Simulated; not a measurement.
Calculated with an electronic-structure code (gas phase, PBE0-D4/def2-TZVP geometries, no zero-point term in ΔE). CCSD(T)/CBS is the MP2 limit (def2-TZVPP, def2-QZVPP) plus CCSD(T) − MP2 in def2-TZVPP, frozen cores. This one scheme is used for every species. DFT in def2-TZVPP. Elements past krypton have def2 core potentials. For Sn outer-core shells are correlated without core-valence functions, which leaves a few kJ/mol of doubt a bond. Each species was taken in one conformer, which may not be the lowest.

Reaction (stannylene formation by 1,1-elimination): `C[O][SnH]([SH])[Cl]` → `C[O][Sn][Cl]` + H₂S

`C[O][SnH]([SH])[Cl]`:

Cartesian coordinates in Å:
```
C 1.148 0.925 0.802
O 1.254 -0.300 0.112
Sn -0.287 -1.059 -0.801
S -2.150 -1.189 0.683
Cl -0.906 0.468 -2.444
H 0.973 1.765 0.119
H 0.346 0.912 1.551
H 2.095 1.098 1.321
H 0.236 -2.522 -1.471
H -2.708 -0.098 0.129
```

`C[O][Sn][Cl]`:

```xyz
7

C    -0.309    0.800    0.263
O     0.895    0.131    0.546
Sn    1.580   -1.613   -0.022
Cl   -0.267   -2.301   -1.371
H    -0.090    1.763   -0.210
H    -0.962    0.226   -0.402
H    -0.847    0.995    1.196
```

H₂S:

Cartesian coordinates in Å:
```
S -0.388 -0.005 -0.483
H 0.639 -0.782 -0.107
H -0.251 0.787 0.590
```

```json
{"species": "`C[O][SnH]([SH])[Cl]`", "RPA@PBE/def2-TZVPP energy (Eh)": "-1187.83395"}
{"species": "`C[O][Sn][Cl]`", "RPA@PBE/def2-TZVPP energy (Eh)": "-788.79208"}
{"species": "H₂S", "RPA@PBE/def2-TZVPP energy (Eh)": "-399.03928"}
```

Task: Work out ΔE.

Result: ΔE = (-788.79208) + (-399.03928) − (-1187.83395) = 0.00259 Eh = +0.07 eV. CCSD(T)/CBS gives +0.19 eV.

Largest T1 diagnostic among the species: 0.017.

From r2SCAN to r2SCAN0 (25 % exact exchange), in def2-TZVPP and without D4, ΔE moves by +0.08 eV. The D4 term adds +0.15 eV with B3LYP and +0.08 eV with PBE0; it sums over pairs of atoms, weighted by their polarisabilities, and B3LYP, whose exchange is more repulsive, gets the larger term. At CCSD(T), def2-SVP lies −0.05 eV from the extrapolated value and def2-TZVPP −0.01 eV.

B3LYP here is the variant with VWN-RPA as its local correlation; programs differ in this.

Wall-clock times of runs on species here (3 to 10 atoms): PBE0-D4/def2-TZVPP single point (3 runs), 0.25 to 2.8 s each on 2 to 4 threads; CCSD(T)/def2-SVP single point (3 runs), 0.15 to 6 s each on 2 to 4 threads; CCSD(T)/def2-QZVPP single point, 8 s on 2 threads; PBE0-D4/def2-TZVP relaxation (3 runs), 0.6 to 37 s each on 2 to 4 threads; CCSD(T)/def2-TZVPP single point (3 runs), 0.3 to 86 s each on 2 to 4 threads; PBE0-D4/def2-TZVP vibrational analysis (3 runs), 2.9 s to 2.4 min each on 2 to 4 threads. The processor was Intel Xeon Platinum 8259CL (where recorded). Some hosts were shared with other jobs. The program was a development build.
